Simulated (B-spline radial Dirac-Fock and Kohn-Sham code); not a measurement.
**Cm: scattering cross sections and density moments**

System: the free curium atom, 1s2 2s2 2p6 3s2 3p6 3d10 4s2 4p6 4d10 4f14 5s2 5p6 5d10 5f8 6s2 6p6 7s2 (an excited configuration).

Calculated with a radial B-spline solver, using configuration-average Dirac-Fock orbitals.

| Item | Value |
| --- | --- |
| Sum of ⟨r⟩ | 58.66 bohr |
| Sum of ⟨r²⟩ | 99.23 bohr² |
| Sum of ⟨1/r⟩ | 850.82 per bohr |
| Langevin diamagnetic susceptibility | -78.6 × 10⁻⁶ cm³/mol |
| Lamb shielding (α²/3)Σ⟨1/r⟩ | 15100 ppm |

Coherent scattering is the Thomson cross section weighted by f₀², without anomalous dispersion; incoherent scattering is Klein-Nishina weighted by S. The Lamb formula is the non-relativistic shielding expression. Electron correlation is left out.

| hν (keV) | coherent (b) | incoherent (b) | incoherent per electron (b) |
| --- | --- | --- | --- |
| 2 | 5366 | 4.077 | 0.0425 |
| 5 | 3862 | 10.26 | 0.107 |
| 10 | 2386 | 17.71 | 0.185 |
| 17.4793 | 1380 | 25.19 | 0.262 |
| 50 | 339.0 | 36.96 | 0.385 |
| 100 | 111.7 | 39.04 | 0.407 |
| 200 | 33.69 | 35.66 | 0.371 |
| 500 | 6.304 | 26.92 | 0.280 |

Incoherent scattering overtakes coherent scattering between 100 and 200 keV.
